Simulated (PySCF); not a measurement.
Isomers of C4H8OSi, one GFN2-xTB conformer each. Single-point energies are computed at PBE0/pcSseg-1 (PySCF, gas phase, no added dispersion term), electronic only.

```tsv
SMILES	GFN2-xTB relative energy (kJ/mol)
C=C1COC[SiH2]1	171.3
[SiH3]O[C@]12C[C@H]1C2	97.3
C[Si@H]1C=COC1	152.3
CC#C[Si@H](C)O	95.4
O=CC1([SiH3])CC1	150.6
C=C[C@@H]1OC[SiH2]1	245.4
C=C1CCO[SiH2]1	0.0
```

Conformers: `[CH2:1]=[C:2]1[CH2:3][O:4][CH2:5][SiH2:6]1` with C1–C2–C3–O4 -157°, C2–C3–O4–C5 -46°, C3–O4–C5–Si6 44°, O4–C5–Si6–C2 -25°; `[SiH3:1][O:2][C@:3]12[CH2:4][C@H:5]1[CH2:6]2` with Si1–O2–C3–C4 -107°; `[CH3:1][C:2]#[C:3][Si@H:4]([CH3:5])[OH:6]` with C3–Si4–O6–H -55°; `[O:1]=[CH:2][C:3]1([SiH3:4])[CH2:5][CH2:6]1` with O1–C2–C3–Si4 0°; `[CH2:1]=[CH:2][C@@H:3]1[O:4][CH2:5][SiH2:6]1` with C1–C2–C3–O4 -153°; `[CH2:1]=[C:2]1[CH2:3][CH2:4][O:5][SiH2:6]1` with C1–C2–C3–C4 -155°, C2–C3–C4–O5 -32°, C3–C4–O5–Si6 26°, C4–O5–Si6–C2 -10°.

Q: What does PBE0/pcSseg-1 give for the same structures?

A: 
```tsv
SMILES	PBE0/pcSseg-1 E (Eh)	PBE0/pcSseg-1 (kJ/mol)	GFN2-xTB (kJ/mol)	point group
CC#C[Si@H](C)O	-521.52899	0.0	95.4	C1
C=C1CCO[SiH2]1	-521.52203	18.3	0.0	C1
C[Si@H]1C=COC1	-521.50894	52.6	152.3	C1
O=CC1([SiH3])CC1	-521.48269	121.6	150.6	Cs
C=C1COC[SiH2]1	-521.47494	141.9	171.3	C1
[SiH3]O[C@]12C[C@H]1C2	-521.45216	201.7	97.3	C1
C=C[C@@H]1OC[SiH2]1	-521.44361	224.2	245.4	C1
```

GFN2-xTB puts C=C1CCO[SiH2]1 lowest instead; measured from each level's own lowest isomer, the values differ by up to 104.4 kJ/mol ([SiH3]O[C@]12C[C@H]1C2: 97.3 against 201.7). As drawn, the lowest has a C≡C bond, an O–H bond and an Si–O bond, which the highest lacks; the highest has a four-membered ring and a C=C bond outside aromatic rings, which the lowest lacks.

Q: Which frontier levels, dipoles and rotational constants go with these structures?

A: 
```tsv
SMILES	HOMO (eV, PBE0/pcSseg-1)	LUMO (eV)	dipole (D)	A, B, C (MHz)
CC#C[Si@H](C)O	-7.58	0.20	2.02	5782, 1293, 1136
C=C1CCO[SiH2]1	-7.58	-0.35	1.58	4423, 3026, 1909
C[Si@H]1C=COC1	-6.54	0.37	1.10	5456, 2282, 1876
O=CC1([SiH3])CC1	-7.57	-0.70	3.13	3416, 2904, 1825
C=C1COC[SiH2]1	-7.08	-0.45	1.32	4196, 2998, 1861
[SiH3]O[C@]12C[C@H]1C2	-6.71	0.31	0.45	7731, 1712, 1582
C=C[C@@H]1OC[SiH2]1	-6.91	-0.39	2.17	5357, 2081, 1658
```

Run times: 7 timed runs behind this (PBE0/pcSseg-1 NMR shielding; inputs of 14 atoms) took 8.6 to 39 s of wall time each (median 22 s), on one thread of various AMD EPYC and Arm Neoverse processors. The hosts were shared with other jobs, which can slow a run.
